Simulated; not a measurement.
H3B3Cl2N3, charge +1, singlet, geometry from GFN2-xTB (a state made from the parent by changing its charge); CCSD(T)/STO-3G.

Here is a job for the program.
Input:
```yaml
crystal:
  periodic: [false, false, false]
  atoms:
    - {symbol: Cl, position_ang: [-2.73072671, 0.82234927, 0.34660235]}
    - {symbol: B, position_ang: [-1.27096731, 0.05406610, 0.02701600]}
    - {symbol: N, position_ang: [-1.29475643, -1.33089952, -0.53880789]}
    - {symbol: B, position_ang: [-0.05552587, -1.78948111, -0.73099154]}
    - {symbol: N, position_ang: [1.21020199, -1.39411078, -0.57434133]}
    - {symbol: B, position_ang: [1.27233114, -0.01011264, -0.00906130]}
    - {symbol: Cl, position_ang: [2.77744721, 0.68335351, 0.26846757]}
    - {symbol: N, position_ang: [0.01900471, 0.61248138, 0.25019471]}
    - {symbol: H, position_ang: [-2.19207396, -1.76248352, -0.71168277]}
    - {symbol: H, position_ang: [2.07935311, -1.87027065, -0.77227399]}
    - {symbol: H, position_ang: [0.04813061, 1.55114757, 0.63363382]}
basis:
  gaussian:
    orbitals: STO-3G
total_charge: 1
magnetization: {spin_polarized: false}
correlation: {method: ccsd_t, electrons: outside_noble_gas}
accuracy: high
```

The log (banner, timings and long lists left out):

```
Functional definition: HF
1127 factors; integrals over basis functions are off by at most 3.8e-8 eV
mean field evaluation 1: about -31163.7991 eV, gradient 3.1e1 eV
mean field evaluation 2: about -31163.9920 eV, gradient 3.1e1 eV
mean field evaluation 4: about -31167.5951 eV, gradient 1.9e0 eV
mean field evaluation 8: about -31167.6091 eV, gradient 5.3e-2 eV
mean field evaluation 16: about -31167.1851 eV, gradient 8.1e0 eV
mean field -31167.60910437 eV, -1145.3885084213 hartree, gradient 1.3e-8 eV, S^2 0.000000; 0 other end points of the search recorded, 0 dependent functions left out
16 core orbitals not correlated
reference -31167.60910437 eV, -1145.3885084213 hartree; 20, 20 occupied and 15, 15 virtual orbitals, 1127 factors
second order -7.79928809 eV of doubles, -0.00000000 eV of singles
cycle   1  -8.41429556 eV  change   -6.2e-1 eV  update   1.3e-1
cycle   2  -8.94324720 eV  change   -5.3e-1 eV  update   4.1e-2
cycle   3  -9.07305406 eV  change   -1.3e-1 eV  update   2.1e-2
cycle   4  -9.08063685 eV  change   -7.6e-3 eV  update   6.0e-3
cycle   5  -9.07796096 eV  change    2.7e-3 eV  update   2.8e-3
cycle   6  -9.07722866 eV  change    7.3e-4 eV  update   1.0e-3
cycle   7  -9.07724905 eV  change   -2.0e-5 eV  update   3.6e-4
cycle   8  -9.07734229 eV  change   -9.3e-5 eV  update   1.1e-4
cycle   9  -9.07740175 eV  change   -5.9e-5 eV  update   3.9e-5
cycle  10  -9.07741727 eV  change   -1.6e-5 eV  update   1.1e-5
cycle  11  -9.07741643 eV  change    8.5e-7 eV  update   4.1e-6
cycle  12  -9.07741617 eV  change    2.6e-7 eV  update   1.6e-6
cycle  13  -9.07741513 eV  change    1.0e-6 eV  update   5.5e-7
cycle  14  -9.07741538 eV  change   -2.5e-7 eV  update   2.1e-7
cycle  15  -9.07741559 eV  change   -2.1e-7 eV  update   8.7e-8
cycle  16  -9.07741566 eV  change   -6.6e-8 eV  update   4.4e-8
cycle  17  -9.07741464 eV  change    1.0e-6 eV  update   1.2e-7
cycle  18  -9.07741453 eV  change    1.1e-7 eV  update   3.5e-8
cycle  19  -9.07741446 eV  change    6.4e-8 eV  update   1.4e-8
cycle  20  -9.07741445 eV  change    1.1e-8 eV  update   5.3e-9
cycle  21  -9.07741445 eV  change   -1.1e-9 eV  update   2.2e-9
perturbative correction -0.36406077 eV, -0.0133789866 hartree
Total energy: -31177.05057959 eV, -1145.7354762362 hartree
```
